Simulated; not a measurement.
C7H7O, charge +1, singlet, at a GFN2-xTB geometry of the parent state (a state made from the parent by changing its charge); HF/STO-3G run with an electronic-structure code.

The input:
Input:
```yaml
crystal:
  periodic: [false, false, false]
  atoms:
    - {symbol: C, position_ang: [-2.77224684, 0.54815189, 0.34780062]}
    - {symbol: O, position_ang: [-1.86818656, -0.24235512, -0.23707578]}
    - {symbol: C, position_ang: [-0.53228098, -0.10977896, -0.09967372]}
    - {symbol: C, position_ang: [0.24022422, -1.05301642, -0.79563678]}
    - {symbol: C, position_ang: [1.61388285, -1.01345005, -0.72752880]}
    - {symbol: C, position_ang: [2.25181864, -0.03948627, 0.03051257]}
    - {symbol: C, position_ang: [1.49393597, 0.89397946, 0.71847684]}
    - {symbol: C, position_ang: [0.11435340, 0.87017912, 0.66228818]}
    - {symbol: H, position_ang: [-3.78808503, 0.29336990, 0.12893316]}
    - {symbol: H, position_ang: [-2.51137599, 1.35835882, 0.99776713]}
    - {symbol: H, position_ang: [-0.27220511, -1.80207362, -1.37916170]}
    - {symbol: H, position_ang: [2.19678892, -1.74483227, -1.26732075]}
    - {symbol: H, position_ang: [3.32908081, -0.00993996, 0.08295061]}
    - {symbol: H, position_ang: [1.98366380, 1.65440734, 1.30918225]}
    - {symbol: H, position_ang: [-0.45049826, 1.61007813, 1.20682233]}
basis:
  gaussian:
    orbitals: STO-3G
hamiltonian:
  xc: hf
total_charge: 1
```

It wrote (shortened):

```
Functional definition: HF
666 factors; integrals over basis functions are off by at most 3.9e-5 eV
mean field evaluation 1: about -9233.8779 eV, gradient 2.9e1 eV
mean field evaluation 2: about -9234.2303 eV, gradient 2.9e1 eV
mean field evaluation 4: about -9237.5930 eV, gradient 3.2e0 eV
mean field evaluation 8: about -9237.6474 eV, gradient 6.2e-2 eV
mean field evaluation 16: about -9226.6086 eV, gradient 8.4e0 eV
mean field -9237.64472778 eV, -339.4771822456 hartree, gradient 1.3e-5 eV, S^2 0.000000; 0 other end points of the search recorded, 0 dependent functions left out
reference -9237.64472778 eV, -339.4771822456 hartree; 28, 28 occupied and 19, 19 virtual orbitals, 666 factors
Total energy: -9237.64472778 eV, -339.4771822456 hartree
```
